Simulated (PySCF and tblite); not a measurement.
C₅H₇F₃O₂, numbered as in [F:1][C:2]([F:3])([F:4])[CH:5]1[CH2:6][O:7][CH2:8][O:9][CH2:10]1.

The ensemble was built from 90 distance-geometry starts (ETKDG and KDG, MMFF94s, GFN2-xTB) and rests on PBE0-D3(BJ)/def2-SVP geometries. Energies: PBE0-D3(BJ)/def2-SVPD, with GFN2-xTB thermal terms (modes under about 100 cm⁻¹ blended into free rotors). Symmetry numbers and mirror images are counted. Conformers within 4 kcal/mol (GFN2-xTB free energy) were kept, 5 at most. Couplings: B3LYP/pcSseg-1 with pcJ-1 on H, F (gas phase; spin-dipole term only for pairs with B, N, F, Si or P). Couplings are for ¹⁹F, ¹H. Of two unlike H on one atom, a is the less shielded (PBE0/pcSseg-1). Run with PySCF (density fitting) and tblite.

The 6-ring runs over atoms 5–6–7–8–9–10. Of a mirror pair one member is shown.

```csv
conformer,shape,weight %
1,6-ring chair (all substituents equatorial),92.1
2,6-ring chair (C2 axial),7.7
3,"6-ring twist-boat (ring torsions -69, 34, 35, -67, 28, 34°)",0.2
```

(1) Give the couplings in each conformer and the averages at 298.15 K (pairs that fast motion interchanges averaged).

Computed couplings to fluorine can be off by tens of per cent at such levels.

F–F couplings are left out: such levels miss them by tens of Hz and can give the wrong sign.

Answers

(1) 
```csv
coupling,pairs,1,2,3,average (Hz)
"³J(F1,H5)",3,7.8,8.9,9.1,7.8
"³J(H5,H6a)",2,5.2,4.2,9.2,5.1
"³J(H5,H6b)",2,11.9,1.1,6.2,11.1
"²J(H6a,H6b)",2,-12.7,-13.7,-13.4,-12.8
"⁴J(H6a,H8b)",2,-0.8,-0.9,-0.8,-0.8
"⁴J(H6a,H10a)",1,2.1,0.0,-0.5,2.0
"⁴J(H6a,H10b)",2,-0.7,-0.6,-0.2,-0.7
"⁴J(H6b,H8a)",2,-0.9,-0.8,-0.8,-0.9
"²J(H8b,H8a)",1,-8.1,-8.0,-3.9,-8.0
```

Cost: the calculation behind this (17 atoms in its input) took 5.9 min (wall time) on one thread of Arm Neoverse V2. The host was shared with other jobs, which can slow a run.
